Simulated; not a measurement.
## Nudged elastic band run: H$_{6}$O$_{2}$SSi

Input:

```yaml
crystal:
  periodic: [false, false, false]
  atoms:
    - { symbol: Si, position_ang: [-0.683855, -0.561655, 0.20344] }
    - { symbol: H, position_ang: [-1.321915, -1.711331, 0.938508] }
    - { symbol: O, position_ang: [0.77567, -0.200827, 0.961656] }
    - { symbol: H, position_ang: [1.312356, -0.965331, 1.244434] }
    - { symbol: H, position_ang: [-1.461541, 0.701965, 0.277986] }
    - { symbol: O, position_ang: [-0.561305, -0.923133, -1.422294] }
    - { symbol: H, position_ang: [-0.34529, -1.849921, -1.636074] }
    - { symbol: S, position_ang: [2.889229, 2.432293, 0.758304] }
    - { symbol: H, position_ang: [1.992352, 1.399374, 0.741663] }
    - { symbol: H, position_ang: [2.346898, 2.959364, 1.887579] }
basis:
  gaussian: { orbitals: "6-31G*" }
hamiltonian:
  xc: pbe
  dispersion: d4
neb:
  order_check: false
  images: 5
  f_tol: 0.05
  max_iterations: 60
  final_atoms:
    - { symbol: Si, position_ang: [0.78969104, -0.31555152, -0.5792857] }
    - { symbol: H, position_ang: [-0.54915075, 1.05916939, 2.35805382] }
    - { symbol: O, position_ang: [1.78110764, -1.41262405, 0.18495821] }
    - { symbol: H, position_ang: [1.28193288, -2.10475061, 0.66185104] }
    - { symbol: H, position_ang: [0.59373743, -0.59279073, -2.03825383] }
    - { symbol: O, position_ang: [-0.65746681, -0.40394919, 0.26443683] }
    - { symbol: H, position_ang: [-1.34975355, 0.21185733, -0.04494823] }
    - { symbol: S, position_ang: [1.70887735, 1.62169482, -0.56392669] }
    - { symbol: H, position_ang: [1.87825651, 1.6654309, 0.7860854] }
    - { symbol: H, position_ang: [-0.53463274, 1.55231166, 2.92623115] }
  initial_path:
    images:
      - { positions_ang: [[-0.683855, -0.561655, 0.20344], [-1.321915, -1.711331, 0.938508], [0.77567, -0.200827, 0.961656], [1.312356, -0.965331, 1.244434], [-1.461541, 0.701965, 0.277986], [-0.561305, -0.923133, -1.422294], [-0.34529, -1.849921, -1.636074], [2.889229, 2.432293, 0.758304], [1.992352, 1.399374, 0.741663], [2.346898, 2.959364, 1.887579]] }
      - { positions_ang: [[-0.4150002, -0.37339118, 0.09636803], [-1.014329, -1.06713294, 1.15953117], [1.11267866, -0.20790426, 0.58342483], [1.54020547, -1.04622966, 0.79385441], [-1.05221374, 0.86457184, -0.11077275], [-0.58951811, -1.06192512, -1.20474207], [-0.68377425, -1.78695931, -1.13497931], [2.38526062, 2.25146309, 0.7856272], [2.03373872, 1.41531999, 1.14237623], [1.62555082, 2.29298555, 1.84451427]] }
      - { positions_ang: [[-0.14614539, -0.18512735, -0.01070395], [-0.70674299, -0.42293488, 1.38055434], [1.44968731, -0.21498151, 0.20519365], [1.76805493, -1.12712832, 0.34327483], [-0.64288647, 1.02717869, -0.49953151], [-0.61773122, -1.20071724, -0.98719014], [-1.02225849, -1.72399762, -0.63388462], [1.88129224, 2.07063317, 0.8129504], [2.07512544, 1.43126597, 1.54308946], [0.90420364, 1.6266071, 1.80144954]] }
      - { positions_ang: [[0.12270941, 0.00313647, -0.11777592], [-0.39915699, 0.22126317, 1.60157751], [1.78669597, -0.22205877, -0.17303752], [1.9959044, -1.20802697, -0.10730476], [-0.23355921, 1.18978553, -0.88829026], [-0.64594433, -1.33950937, -0.7696382], [-1.36074274, -1.66103593, -0.13278993], [1.37732386, 1.88980326, 0.8402736], [2.11651216, 1.44721196, 1.94380269], [0.18285647, 0.96022865, 1.7583848]] }
      - { positions_ang: [[0.34503662, -0.10309286, -0.27161251], [-0.44915491, 0.50056525, 1.85373628], [1.78483319, -0.61891386, -0.05370561], [1.75791389, -1.50693485, 0.14908051], [0.04220634, 0.59559344, -1.27161145], [-0.64978516, -1.02765597, -0.42494653], [-1.35707968, -1.03673817, -0.10350936], [1.48784169, 1.80043378, 0.37220683], [2.03709361, 1.5199516, 1.55789693], [-0.0563066, 1.15758965, 2.14766692]] }
      - { positions_ang: [[0.56736383, -0.20932219, -0.42544911], [-0.49915283, 0.77986732, 2.10589505], [1.78297042, -1.01576896, 0.0656263], [1.51992339, -1.80584273, 0.40546578], [0.31797189, 0.00140136, -1.65493264], [-0.65362598, -0.71580258, -0.08025485], [-1.35341661, -0.41244042, -0.07422879], [1.59835952, 1.7110643, -0.09585993], [1.95767506, 1.59269125, 1.17199116], [-0.29546967, 1.35495065, 2.53694903]] }
      - { positions_ang: [[0.78969104, -0.31555152, -0.5792857], [-0.54915075, 1.05916939, 2.35805382], [1.78110764, -1.41262405, 0.18495821], [1.28193288, -2.10475061, 0.66185104], [0.59373743, -0.59279073, -2.03825383], [-0.65746681, -0.40394919, 0.26443683], [-1.34975355, 0.21185733, -0.04494823], [1.70887735, 1.62169482, -0.56392669], [1.87825651, 1.6654309, 0.7860854], [-0.53463274, 1.55231166, 2.92623115]] }
```

Launched with:

```bash
$ dft run input.yaml --threads 1 --pin off --max-ram 2048MiB --backend cpu --events-out ev --progress --plain --runs-dir out
```

Output, in part (warnings, iteration lines):

```
NEB end point (image 0): max|allowed force component| = 1.830e-2 eV/Å (the criterion of neb.relax_end_points is 1.000e-2)
NEB end point (image 6): max|allowed force component| = 1.179e-2 eV/Å (the criterion of neb.relax_end_points is 1.000e-2)
NEB iter   1: max|band force component| = 2.870e1 eV/Å  barrier→ = 9.0551 eV  barrier← = 9.5792 eV  Δτ_max = 0.2000 Å  (180 SCF iters)
NEB iter   2: max|band force component| = 8.145e0 eV/Å  barrier→ = 2.7712 eV  barrier← = 3.2953 eV  Δτ_max = 0.2000 Å  (162 SCF iters)
NEB iter   3: max|band force component| = 4.400e0 eV/Å  barrier→ = 1.6931 eV  barrier← = 2.2172 eV  Δτ_max = 0.2000 Å  (145 SCF iters)
NEB iter   4: max|band force component| = 1.632e0 eV/Å  barrier→ = 1.2043 eV  barrier← = 1.7284 eV  Δτ_max = 0.1997 Å  (145 SCF iters)
NEB iter   5: max|band force component| = 1.574e0 eV/Å  barrier→ = 1.1901 eV  barrier← = 1.7142 eV  Δτ_max = 0.2000 Å  (138 SCF iters)
NEB iter   6: max|band force component| = 9.025e-1 eV/Å  barrier→ = 1.1086 eV  barrier← = 1.6327 eV  Δτ_max = 0.2000 Å  (135 SCF iters)
NEB iter   7: max|band force component| = 8.981e-1 eV/Å  barrier→ = 0.8242 eV  barrier← = 1.3483 eV  Δτ_max = 0.2000 Å  (138 SCF iters)
NEB iter   8: max|band force component| = 1.188e0 eV/Å  barrier→ = 0.5263 eV  barrier← = 1.0504 eV  Δτ_max = 0.1005 Å  (137 SCF iters)
NEB iter   9: max|band force component| = 8.109e-1 eV/Å  barrier→ = 0.3195 eV  barrier← = 0.8436 eV  Δτ_max = 0.1002 Å  (137 SCF iters)
NEB iter  10: max|band force component| = 4.013e-1 eV/Å  barrier→ = 0.2915 eV  barrier← = 0.8156 eV  CI = image 3  Δτ_max = 0.2000 Å  (136 SCF iters)
NEB iter  11: max|band force component| = 5.800e-1 eV/Å  barrier→ = 0.4624 eV  barrier← = 0.9865 eV  CI = image 3  Δτ_max = 0.1007 Å  (134 SCF iters)
NEB iter  12: max|band force component| = 7.893e-1 eV/Å  barrier→ = 0.4395 eV  barrier← = 0.9636 eV  CI = image 3  Δτ_max = 0.0986 Å  (134 SCF iters)
NEB iter  13: max|band force component| = 7.829e-1 eV/Å  barrier→ = 0.4317 eV  barrier← = 0.9558 eV  CI = image 3  Δτ_max = 0.0980 Å  (136 SCF iters)
NEB iter  14: max|band force component| = 8.569e-1 eV/Å  barrier→ = 0.4294 eV  barrier← = 0.9535 eV  CI = image 3  Δτ_max = 0.1980 Å  (137 SCF iters)
NEB iter  15: max|band force component| = 7.075e-1 eV/Å  barrier→ = 0.4747 eV  barrier← = 0.9988 eV  CI = image 3  Δτ_max = 0.1904 Å  (139 SCF iters)
NEB iter  16: max|band force component| = 1.016e0 eV/Å  barrier→ = 0.5688 eV  barrier← = 1.0929 eV  CI = image 3  Δτ_max = 0.1960 Å  (142 SCF iters)
NEB iter  17: max|band force component| = 1.053e0 eV/Å  barrier→ = 0.5531 eV  barrier← = 1.0772 eV  CI = image 3  Δτ_max = 0.1947 Å  (139 SCF iters)
NEB iter  18: max|band force component| = 1.284e0 eV/Å  barrier→ = 0.6390 eV  barrier← = 1.1631 eV  CI = image 3  Δτ_max = 0.1985 Å  (135 SCF iters)
NEB iter  19: max|band force component| = 1.333e0 eV/Å  barrier→ = 0.6724 eV  barrier← = 1.1965 eV  CI = image 3  Δτ_max = 0.1951 Å  (140 SCF iters)
NEB iter  20: max|band force component| = 1.473e0 eV/Å  barrier→ = 0.7189 eV  barrier← = 1.2429 eV  CI = image 3  Δτ_max = 0.1954 Å  (142 SCF iters)
NEB iter  21: max|band force component| = 1.756e0 eV/Å  barrier→ = 0.7536 eV  barrier← = 1.2777 eV  CI = image 3  Δτ_max = 0.1917 Å  (141 SCF iters)
NEB iter  22: max|band force component| = 2.021e0 eV/Å  barrier→ = 0.8184 eV  barrier← = 1.3425 eV  CI = image 3  Δτ_max = 0.2000 Å  (136 SCF iters)
NEB iter  23: max|band force component| = 1.951e0 eV/Å  barrier→ = 0.9358 eV  barrier← = 1.4599 eV  CI = image 3  Δτ_max = 0.1941 Å  (136 SCF iters)
NEB iter  24: max|band force component| = 1.778e0 eV/Å  barrier→ = 0.7777 eV  barrier← = 1.3018 eV  CI = image 3  Δτ_max = 0.2000 Å  (140 SCF iters)
NEB iter  25: max|band force component| = 1.671e0 eV/Å  barrier→ = 0.8714 eV  barrier← = 1.3955 eV  CI = image 3  Δτ_max = 0.1962 Å  (140 SCF iters)
NEB iter  26: max|band force component| = 1.884e0 eV/Å  barrier→ = 0.8855 eV  barrier← = 1.4096 eV  CI = image 3  Δτ_max = 0.2000 Å  (134 SCF iters)
NEB iter  27: max|band force component| = 2.075e0 eV/Å  barrier→ = 0.9396 eV  barrier← = 1.4637 eV  CI = image 3  Δτ_max = 0.1985 Å  (134 SCF iters)
NEB iter  28: max|band force component| = 2.257e0 eV/Å  barrier→ = 0.9961 eV  barrier← = 1.5202 eV  CI = image 3  Δτ_max = 0.2000 Å  (136 SCF iters)
NEB iter  29: max|band force component| = 2.405e0 eV/Å  barrier→ = 1.0625 eV  barrier← = 1.5866 eV  CI = image 3  Δτ_max = 0.2000 Å  (136 SCF iters)
NEB iter  30: max|band force component| = 2.457e0 eV/Å  barrier→ = 1.0493 eV  barrier← = 1.5734 eV  CI = image 3  Δτ_max = 0.2000 Å  (139 SCF iters)
NEB iter  31: max|band force component| = 2.547e0 eV/Å  barrier→ = 1.0877 eV  barrier← = 1.6118 eV  CI = image 3  Δτ_max = 0.2000 Å  (135 SCF iters)
NEB iter  32: max|band force component| = 2.662e0 eV/Å  barrier→ = 1.0543 eV  barrier← = 1.5784 eV  CI = image 3  Δτ_max = 0.2000 Å  (135 SCF iters)
NEB iter  33: max|band force component| = 2.883e0 eV/Å  barrier→ = 1.0922 eV  barrier← = 1.6163 eV  CI = image 3  Δτ_max = 0.2000 Å  (138 SCF iters)
NEB iter  34: max|band force component| = 3.040e0 eV/Å  barrier→ = 1.1124 eV  barrier← = 1.6365 eV  CI = image 3  Δτ_max = 0.2000 Å  (141 SCF iters)
NEB iter  35: max|band force component| = 3.104e0 eV/Å  barrier→ = 1.1343 eV  barrier← = 1.6584 eV  CI = image 3  Δτ_max = 0.1997 Å  (142 SCF iters)
NEB iter  36: max|band force component| = 3.111e0 eV/Å  barrier→ = 1.1495 eV  barrier← = 1.6736 eV  CI = image 3  Δτ_max = 0.2000 Å  (143 SCF iters)
NEB iter  37: max|band force component| = 3.067e0 eV/Å  barrier→ = 1.1445 eV  barrier← = 1.6686 eV  CI = image 3  Δτ_max = 0.1981 Å  (148 SCF iters)
NEB iter  38: max|band force component| = 2.989e0 eV/Å  barrier→ = 1.1191 eV  barrier← = 1.6432 eV  CI = image 3  Δτ_max = 0.2000 Å  (135 SCF iters)
NEB iter  39: max|band force component| = 2.965e0 eV/Å  barrier→ = 1.0998 eV  barrier← = 1.6238 eV  CI = image 3  Δτ_max = 0.2000 Å  (141 SCF iters)
NEB iter  40: max|band force component| = 2.961e0 eV/Å  barrier→ = 1.0731 eV  barrier← = 1.5972 eV  CI = image 3  Δτ_max = 0.1955 Å  (147 SCF iters)
NEB iter  41: max|band force component| = 2.911e0 eV/Å  barrier→ = 1.0619 eV  barrier← = 1.5860 eV  CI = image 3  Δτ_max = 0.2000 Å  (134 SCF iters)
NEB iter  42: max|band force component| = 2.802e0 eV/Å  barrier→ = 1.0825 eV  barrier← = 1.6066 eV  CI = image 3  Δτ_max = 0.1937 Å  (135 SCF iters)
NEB iter  43: max|band force component| = 2.720e0 eV/Å  barrier→ = 1.1083 eV  barrier← = 1.6324 eV  CI = image 3  Δτ_max = 0.1966 Å  (133 SCF iters)
NEB iter  44: max|band force component| = 2.667e0 eV/Å  barrier→ = 1.1231 eV  barrier← = 1.6472 eV  CI = image 3  Δτ_max = 0.1961 Å  (139 SCF iters)
NEB iter  45: max|band force component| = 2.647e0 eV/Å  barrier→ = 1.1094 eV  barrier← = 1.6335 eV  CI = image 3  Δτ_max = 0.2000 Å  (138 SCF iters)
NEB iter  46: max|band force component| = 2.682e0 eV/Å  barrier→ = 1.0627 eV  barrier← = 1.5868 eV  CI = image 3  Δτ_max = 0.2000 Å  (137 SCF iters)
NEB iter  47: max|band force component| = 2.546e0 eV/Å  barrier→ = 0.9265 eV  barrier← = 1.4506 eV  CI = image 3  Δτ_max = 0.2000 Å  (133 SCF iters)
NEB iter  48: max|band force component| = 2.491e0 eV/Å  barrier→ = 0.8646 eV  barrier← = 1.3887 eV  CI = image 3  Δτ_max = 0.1974 Å  (133 SCF iters)
NEB iter  49: max|band force component| = 2.456e0 eV/Å  barrier→ = 0.7756 eV  barrier← = 1.2997 eV  CI = image 3  Δτ_max = 0.1970 Å  (133 SCF iters)
NEB iter  50: max|band force component| = 2.435e0 eV/Å  barrier→ = 0.6958 eV  barrier← = 1.2199 eV  CI = image 3  Δτ_max = 0.2000 Å  (134 SCF iters)
NEB iter  51: max|band force component| = 2.371e0 eV/Å  barrier→ = 0.6186 eV  barrier← = 1.1427 eV  CI = image 3  Δτ_max = 0.2000 Å  (134 SCF iters)
NEB iter  52: max|band force component| = 2.293e0 eV/Å  barrier→ = 0.5522 eV  barrier← = 1.0763 eV  CI = image 3  Δτ_max = 0.2000 Å  (135 SCF iters)
NEB iter  53: max|band force component| = 2.206e0 eV/Å  barrier→ = 0.5030 eV  barrier← = 1.0271 eV  CI = image 3  Δτ_max = 0.2000 Å  (140 SCF iters)
NEB iter  54: max|band force component| = 2.064e0 eV/Å  barrier→ = 0.4652 eV  barrier← = 0.9893 eV  CI = image 3  Δτ_max = 0.1998 Å  (137 SCF iters)
NEB iter  55: max|band force component| = 1.982e0 eV/Å  barrier→ = 0.4358 eV  barrier← = 0.9599 eV  CI = image 3  Δτ_max = 0.2000 Å  (140 SCF iters)
NEB iter  56: max|band force component| = 1.896e0 eV/Å  barrier→ = 0.3931 eV  barrier← = 0.9172 eV  CI = image 3  Δτ_max = 0.2000 Å  (139 SCF iters)
NEB iter  57: max|band force component| = 1.886e0 eV/Å  barrier→ = 0.3539 eV  barrier← = 0.8780 eV  CI = image 3  Δτ_max = 0.2000 Å  (135 SCF iters)
NEB iter  58: max|band force component| = 1.849e0 eV/Å  barrier→ = 0.3257 eV  barrier← = 0.8498 eV  CI = image 3  Δτ_max = 0.1975 Å  (139 SCF iters)
NEB iter  59: max|band force component| = 1.991e0 eV/Å  barrier→ = 0.4046 eV  barrier← = 0.9287 eV  CI = image 3  Δτ_max = 0.1990 Å  (136 SCF iters)
NEB iter  60: max|band force component| = 1.891e0 eV/Å  barrier→ = 0.3806 eV  barrier← = 0.9047 eV  CI = image 3  Δτ_max = 0.2000 Å  (134 SCF iters)
Error: NEB band did not converge after 60 iterations: max|band force component| = 1.89e0 eV/Å (threshold 5.0e-2); raise `neb.max_iterations` in a new run, which can start from the last band evaluated (`neb.initial_path`, with `crystal.atoms` and `neb.final_atoms` set to its first and last images), …
```

It did not converge within its limit. The band didn't meet its force threshold, so its energies are provisional: the largest band force was still 1.89 eV/Å, and over the last iterations the top moved between 0.33 and 0.40 eV. Neighbouring images lie up to 6.8 Å apart, so the band is torn or far too coarse. The orbitals stay closed-shell, which can raise the energy where a bond breaks towards radicals; this wasn't checked here.

Final band (atoms are numbered from 1 in the order of the input):

```csv
image,path coordinate (Å),energy (kcal/mol),Si1–H2 (Å),S8–H10 (Å),Si1–S8 (Å)
0,0.00,0.0,1.51,1.36,4.69
1,2.73,0.3,1.51,1.36,4.44
2,5.46,1.0,1.51,1.36,4.92
3,8.21,8.8,1.46,1.32,4.70
4,15.00,-10.0,3.57,3.39,2.17
5,21.78,-11.6,4.04,3.10,2.17
6,28.57,-12.1,3.51,4.15,2.14
```

The run took 13 min on 1 thread of Arm Neoverse V1 (shared host), peak memory 0.13 GiB.
